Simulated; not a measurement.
`NC(S)O[SiH3]` and `NBC(N)S` differ in one atom or group.

PBE0-D4/def2-TZVP geometries, multiplicity 1. Each molecule was computed in one conformer, which needn't be the lowest.

| property | `NC(S)O[SiH3]` |
| --- | --- |
| HOMO energy (ωB97M-V/def2-TZVPP) / eV | -9.41 |
| HOMO energy (PBE/def2-TZVPP) / eV | -5.88 |
| size of the dipole moment (B3LYP/def2-TZVPP) / D | 1.61 |
| HOMO–LUMO gap (ωB97M-V/def2-TZVPP) / eV | 11.18 |
| HOMO energy (PBE0/def2-TZVPP) / eV | -7.14 |
| HOMO–LUMO gap (PBE0/def2-TZVPP) / eV | 7.25 |

Task: Give the same properties after the change, and the shifts. (An estimate is asked.)

Result: the program gave:
```tsv
property	`NBC(N)S`	shift
HOMO energy (ωB97M-V/def2-TZVPP) / eV	-8.64	0.77
HOMO energy (PBE/def2-TZVPP) / eV	-5.17	0.71
size of the dipole moment (B3LYP/def2-TZVPP) / D	3.52	1.91
HOMO–LUMO gap (ωB97M-V/def2-TZVPP) / eV	10.43	-0.75
HOMO energy (PBE0/def2-TZVPP) / eV	-6.41	0.73
HOMO–LUMO gap (PBE0/def2-TZVPP) / eV	6.48	-0.77
```

With PBE0 the HOMO rises by 0.73 eV and the LUMO falls by 0.05 eV, so the gap narrows by about 0.78 eV. PBE moves the HOMO by 0.71 eV and ωB97M-V by 0.77 eV. Dipoles are sizes alone; their direction can turn.

B3LYP here is the variant with VWN-RPA as its local correlation; programs differ in this.

Positive LUMOs are unbound, so they and the gaps depend on the basis.

Wall times of runs on species here (12 atoms): PBE0-D4/def2-TZVPP single point (2 runs), 3.2 to 6.5 s each; B97M-V/def2-TZVPP single point, 9.5 s; wB97M-V/def2-TZVPP single point (2 runs), 12 to 23 s each; PBE0-D4/def2-TZVP relaxation (2 runs), 43 to 84 s each; PBE0-D4/def2-TZVP vibrational analysis, 2.5 min. They ran on 4 threads of Arm Neoverse N1 (where recorded). Some hosts were shared, and the program was a development build.
